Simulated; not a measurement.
Values are calculated unless marked as measured or tabulated.
Species: Ir2+. Configuration: [Kr] 4d10 4f14 5s1.75 5p6 5d7 6p0.25 (fractional occupations, a model configuration).

Level of theory: scalar-relativistic Kohn-Sham, r2SCAN, spin-polarised, spherical densities, finite nucleus; open shells are filled with parallel spins first (spin-orbit coupling, left out, can overturn this in heavy ions); meta-GGA in the generalised Kohn-Sham scheme; Fermi nuclear charge, rms radius 5.4032 fm (a radial shooting solver on a logarithmic mesh with Libxc functionals).

Energy parts (hartree):
part                       energy
total                 -17824.2044
kinetic                19808.8256
electron-nucleus      -44169.5701
Hartree                 6882.6333
exchange-correlation    -346.0932

Orbitals (lengths in bohr, moments of r in powers of bohr; r(max) is where P^2 peaks; r(90%) holds 90 % of the orbital's charge):
\begin{tabular}{lrrrrrr}
orbital & occ. & eigenvalue (hartree) & <1/r> & <r> & r(90%) & r(max) \\ \hline
1s up & 1 & -2800.993 & 92.15 & 0.01744 & 0.0318 & 0.01082 \\
1s down & 1 & -2800.991 & 92.15 & 0.01744 & 0.0318 & 0.01082 \\
2s up & 1 & -491.6140 & 21.61 & 0.07360 & 0.114 & 0.06228 \\
2s down & 1 & -491.6019 & 21.61 & 0.07360 & 0.114 & 0.06228 \\
2p up & 3 & -427.1446 & 19.36 & 0.06624 & 0.108 & 0.05138 \\
2p down & 3 & -427.1348 & 19.36 & 0.06624 & 0.108 & 0.05138 \\
3s up & 1 & -115.9350 & 8.018 & 0.1903 & 0.279 & 0.1755 \\
3s down & 1 & -115.9327 & 8.018 & 0.1903 & 0.279 & 0.1755 \\
3p up & 3 & -96.99762 & 7.346 & 0.1912 & 0.286 & 0.1744 \\
3p down & 3 & -96.99437 & 7.346 & 0.1912 & 0.286 & 0.1744 \\
3d up & 5 & -76.09991 & 6.916 & 0.1733 & 0.269 & 0.1422 \\
3d down & 5 & -76.09213 & 6.916 & 0.1733 & 0.269 & 0.1423 \\
4s up & 1 & -25.54124 & 3.415 & 0.4233 & 0.607 & 0.3972 \\
4s down & 1 & -25.52935 & 3.414 & 0.4234 & 0.607 & 0.3973 \\
4p up & 3 & -19.30237 & 3.095 & 0.4502 & 0.653 & 0.4173 \\
4p down & 3 & -19.29159 & 3.094 & 0.4502 & 0.653 & 0.4174 \\
4d up & 5 & -11.59754 & 2.765 & 0.4783 & 0.714 & 0.4263 \\
4d down & 5 & -11.58442 & 2.766 & 0.4781 & 0.714 & 0.4264 \\
5s up & 1 & -4.43236 & 1.368 & 0.9822 & 1.41 & 0.8927 \\
5s down & 0.75 & -4.34767 & 1.377 & 0.9776 & 1.40 & 0.8901 \\
4f up & 7 & -3.05118 & 2.314 & 0.5356 & 0.869 & 0.3962 \\
4f down & 7 & -3.03125 & 2.320 & 0.5333 & 0.863 & 0.3961 \\
5p up & 3 & -2.82334 & 1.163 & 1.133 & 1.65 & 1.004 \\
5p down & 3 & -2.72453 & 1.171 & 1.127 & 1.64 & 1.0000 \\
5d up & 5 & -0.99285 & 0.8213 & 1.581 & 2.41 & 1.281 \\
5d down & 2 & -0.88725 & 0.8160 & 1.601 & 2.47 & 1.273 \\
6p up & 0.25 & -0.53042 & 0.3957 & 3.184 & 4.63 & 2.800 \\
6p down & 0 & -0.48429 & 0.3776 & 3.297 & 4.79 & 2.889 \\
\end{tabular}

The highest occupied level is 6p up at -14.433 eV. Summed over all electrons, <r^2> = 44.03 bohr^2, which gives a Langevin (diamagnetic) susceptibility term of -34.9 x 10^-6 cm^3/mol. The spin density at the nucleus is 290.5 e/bohr^3 (1s 1.3, 2s -2.2, 3s 1.3, 4s 5.0, 5s 285.0). Spin moment in Bohr magnetons: 3.5.

The run behind this took 0.19 s on one thread (processor not recorded).
